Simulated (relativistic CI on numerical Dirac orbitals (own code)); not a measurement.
Radial Dirac CI calculation of Po²⁺.

Command:

```sh
python run_levels.py task.json out
```

Input:

```
atom Po  Z=84  charge=2  electrons=82
nucleus A=209  rms_radius_fm=5.5628
hamiltonian dirac-coulomb  breit=on  qed=on  c_scale=1
orbitals kli  potential=per-configuration
slater_scale 1
correlation none
mixing on
grid step=0.0125 r_max=86.5
scf mixing=0.7 start=green max_iterations=150 tolerance=2e-08 node_fill=0.05
configurations
  [Xe] 4f14 5d10 6s2 6p2
  [Xe] 4f14 5d10 6s 6p3
  [Xe] 4f14 5d10 6s2 6p 6d
end
```

Output:

```
SCF 1: [Xe] 4f14 5d10 6s2 6p2
 iter      energy (Ha)   residual   last orbital (Ha)
    1    -22186.467366   3.27e+00     -1.56321
    2    -22220.079785   2.15e+00     -0.77847
    3    -22229.784315   2.43e-01     -0.95625
    4    -22229.919219   3.36e-02     -0.89329
    5    -22229.915878   7.42e-03     -0.88730
    6    -22229.917653   7.45e-04     -0.88843
    7    -22229.917557   5.77e-05     -0.88834
    8    -22229.917562   2.22e-05     -0.88836
    9    -22229.917565   8.96e-07     -0.88837
   10    -22229.917565   2.56e-08     -0.88837
   11    -22229.917565   4.11e-09     -0.88837
SCF 2: [Xe] 4f14 5d10 6s 6p3
 iter      energy (Ha)   residual   last orbital (Ha)
    1    -22186.292459   3.26e+00     -1.56321
    2    -22219.845964   2.12e+00     -0.77276
    3    -22229.329482   2.31e-01     -0.95635
    4    -22229.456216   3.06e-02     -0.89429
    5    -22229.453056   7.77e-03     -0.88953
    6    -22229.454777   6.78e-04     -0.89102
    7    -22229.454691   6.35e-05     -0.89095
    8    -22229.454698   2.01e-05     -0.89098
    9    -22229.454701   1.07e-06     -0.89098
   10    -22229.454700   1.96e-08     -0.89098
SCF 3: [Xe] 4f14 5d10 6s2 6p 6d
 iter      energy (Ha)   residual   last orbital (Ha)
    1    -22186.501604   3.26e+00     -0.77090
    2    -22219.998453   2.12e+00     -0.42235
    3    -22229.345129   2.28e-01     -0.49023
    4    -22229.463959   2.98e-02     -0.46611
    5    -22229.460472   7.27e-03     -0.46419
    6    -22229.462069   7.40e-04     -0.46463
    7    -22229.461977   4.04e-05     -0.46458
    8    -22229.461982   1.58e-05     -0.46459
    9    -22229.461984   1.73e-06     -0.46459
   10    -22229.461984   3.84e-07     -0.46459
   11    -22229.461984   6.67e-09     -0.46459
orbital energies (Ha): 5s -7.0694  5p1/2 -5.4114  5p3/2 -4.4282  5d3/2 -2.0903  5d5/2 -1.9654  6s -1.3772  6p1/2 -1.0020  6p3/2 -0.8884
configuration averages (Ha): Dirac-Coulomb, Breit, QED
  6s2 6p2                     -22229.917565   26.977803   18.657250
  6s 6p3                      -22229.454700   26.977797   18.655291
  6s2 6p 6d                   -22229.461984   26.976771   18.657246
levels: no., configuration, term, J, E (cm-1), weight
   1 6s2 6p2                3P   0                0.0  0.83
   2 6s2 6p2                3P   1            18768.2  1.00
   3 6s2 6p2                3P   2            24598.2  0.53
   4 6s2 6p2                1D   2            49012.6  0.53
   5 6s2 6p2                1S   0            63816.2  0.83
   6 6s 6p3                 5S*  2            83925.1  0.79
   7 6s 6p3                 3D*  1           101198.0  0.44
   8 6s 6p3                 3D*  2           103475.5  0.31
   9 6s2 6p 6d              3F*  2           105781.0  0.64
  10 6s2 6p 6d              3F*  3           109642.1  0.33
  11 6s2 6p 6d              3F*  3           121394.2  0.47
  12 6s 6p3                 3D*  2           122005.3  0.34
  13 6s 6p3                 3P*  0           126011.9  0.68
  14 6s2 6p 6d              3D*  1           126558.6  0.36
lowest total energy -22184.430798 Ha
end: converged
```

Against the reference input this run has: SCF mixing 0.7. The reference run ends at -22184.430798 Ha with Breit and QED terms. The change (SCF mixing 0.7) leaves the energy and the levels as they were.

With so few configurations and no correlation, terms lie too far apart (by 10 to 50 % or more near neutrality), their order can be wrong, and levels of other configurations are missing.
